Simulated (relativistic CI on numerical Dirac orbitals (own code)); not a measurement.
# Mc⁸⁸⁺: sensitivity of the levels to the model

Base calculation: Dirac-Coulomb-Breit CI, KLI orbitals optimised for each configuration, model QED (radiative potential, 1s self-energy scaled to tabulated hydrogen-like ionisation energies up to Z = 110 and extrapolated), unscaled Slater integrals.

Configuration list (outside the closed core [Ne]): 3s²3p⁶3d⁹, 3s²3p⁵3d¹⁰, 3s3p⁶3d¹⁰, 3s²3p⁶3d⁸4s, 3s²3p⁶3d⁸4p, 3s²3p⁶3d⁸4d, 3s²3p⁴3d¹⁰4s, 3s²3p⁵3d⁹4s, 3s²3p⁶3d⁷4s², 3s²3p⁶3d⁸4f, 3s²3p⁴3d¹⁰4p, 3s²3p⁶3d⁷4s4p, 3s²3p⁵3d⁹4p, 3s²3p⁴3d¹⁰4d, 3s²3p⁶3d⁷4s4d, 3s²3p⁶3d⁸5s. Levels of other configurations are missing.

Variants: (1) one mean potential for all configurations. Shifts of the energy above 3s²3p⁶3d⁹ ²D5/2, in eV, for the lowest level and the first level of each name with at least 55 % of one term (blank where a level changes its place among those of its configuration and J or its character, or is not in the variant):

| Level | Base | Δ(1) |
| --- | --- | --- |
| 3s²3p⁶3d⁹ ²D5/2 | 0.00 | 0.00 |
| 3s²3p⁶3d⁹ ²D3/2 | 539.09 | -0.01 |
| 3s²3p⁵3d¹⁰ ²P°3/2 | 1242.40 | -1.12 |
| 3s²3p⁶3d⁸4s ⁴F9/2 | 4164.91 | -2.09 |
| 3s²3p⁶3d⁸4s ²F7/2 | 4171.49 | -2.09 |
| 3s²3p⁶3d⁸4s ²S1/2 | 4224.38 | -2.14 |
| 3s²3p⁶3d⁸4p ²P°1/2 | 4430.06 | -2.70 |
| 3s²3p⁵3d¹⁰ ²P°1/2 | 4459.52 | -1.17 |
| 3s²3p⁶3d⁸4s ⁴F7/2 | 4704.80 | -1.70 |
| 3s²3p⁶3d⁸4s ⁴F5/2 | 4707.02 | -1.70 |
| 3s²3p⁶3d⁸4s ²G9/2 | 4727.90 | -1.70 |
| 3s²3p⁶3d⁸4s ²G7/2 | 4730.20 | -1.70 |
| 3s²3p⁶3d⁸4s ²P1/2 | 4738.37 | -1.73 |
| 3s²3p⁶3d⁸4p ²H°9/2 | 4933.28 | -1.85 |

At this charge energies of transitions that change n are usually good to better than 1 %, and those within a shell (Δn = 0) to a few per cent.

Ionisation energy from the two ground configurations alone: base 13320.2 eV.

LS names give the leading component of a level, which can be under half, so a name can repeat, a term be missing and a line seem to break the LS rules.

Timing: of two timed runs behind this, the shorter took 0.61 s of wall time and the longer 0.89 s, on one thread (processor not recorded).
